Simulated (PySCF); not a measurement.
2,2-dimethoxypentane, C7H16O2.
Structure used (PBE0-D3(BJ)/def2-SVP), in Å, numbered top down from 1:
```
atom  x, y, z in Å
C1     3.1872   -0.1605    0.3589
C2     1.7984    0.0579   -0.2201
C3     0.7190   -0.6925    0.5465
C4    -0.7118   -0.4082    0.0913
C5    -0.9312   -0.7153   -1.3826
O6    -0.9296    0.9489    0.4001
C7    -2.1666    1.4888    0.0237
O8    -1.6459   -1.2226    0.7627
C9    -1.6449   -1.1694    2.1633
H10    3.4635   -1.2274    0.3496
H11    3.2430    0.1837    1.4042
H12    3.9535    0.3858   -0.2119
H13    1.7927   -0.2504   -1.2789
H14    1.5471    1.1308   -0.2083
H15    0.8820   -1.7816    0.4844
H16    0.7900   -0.4147    1.6105
H17   -0.5728   -1.7288   -1.6093
H18   -0.3975    0.0047   -2.0172
H19   -2.0032   -0.6806   -1.6185
H20   -2.2261    1.6865   -1.0618
H21   -2.2768    2.4456    0.5531
H22   -3.0037    0.8276    0.3063
H23   -1.5678   -0.1327    2.5334
H24   -0.8269   -1.7644    2.6079
H25   -2.5998   -1.5953    2.5029
```

Theory: TDDFT PBE0/def2-SVPD, vertical, gas phase, core orbitals frozen in the response (PySCF 2.14.0, density-fitted response routines).

Kohn–Sham orbitals with the atoms that hold most of them (Löwdin shares over 4%, at most four atoms; ? is withheld):

```csv
orbital,ε (eV),atoms
HOMO-3,-9.12,"C2 26%, C1 13%, C3 12%, H13 11%"
HOMO-2,-8.34,"O6 25%, O8 25%, C4 9%, C9 7%"
HOMO-1,-7.80,?
HOMO,-7.60,?
LUMO,0.72,"C7 10%, C9 9%, C1 8%, C5 7%"
LUMO+1,1.10,"C1 17%, C7 12%, H10 7%, H22 6%"
LUMO+2,1.16,"C9 15%, H24 10%, H18 8%, H25 8%"
```

Problem. Which atoms hold the HOMO-1, and with what shares?

Solution. O6 (bonded to 2 C) 40%; O8 (bonded to 2 C) 19%; C7 (bonded to O and 3 H) 10%; H20 (bonded to C) 6%. By element: oxygen 59%, carbon 10% or more, hydrogen 6% or more.

Problem. Give the leading atoms of the HOMO.

Solution. O8 (bonded to 2 C) 42%; O6 (bonded to 2 C) 21%; C9 (bonded to O and 3 H) 8%; C4 (bonded to 2 C and 2 O) 5%. By element: oxygen 62%, carbon 12% or more.

Problem. The HOMO–LUMO gap is 8.32 eV. Where does the response calculation put the lowest singlet, and from which orbitals?

Solution. S1 is at 7.26 eV (f = 0.0022), 1.06 eV below the gap, made of HOMO→LUMO (90%). 

Problem. One configuration dominates each of S1, S2 and S7. Which, and how do the shares of the two leading atoms of either orbital change from the occupied to the empty one?

Solution. 
- S1 (7.26 eV, f 0.0022), HOMO→LUMO (90%): O8 42% → at most 8%, O6 21% → at most 8%, C7 at most 5% → 10%, C9 8% → 9%
- S2 (7.43 eV, f 0.0038), HOMO-1→LUMO (83%): O6 40% → at most 8%, O8 19% → at most 8%, C7 10% → 10%, C9 at most 6% → 9%
- S7 (8.05 eV, f 0.0041), HOMO-2→LUMO (88%): O6 25% → at most 8%, O8 25% → at most 8%, C7 at most 8% → 10%, C9 7% → 9%

One conformer stands for the species.

The TDDFT PBE0/def2-SVPD run behind this (25 atoms in its input) took 11 min of wall time on one thread (processor not recorded).
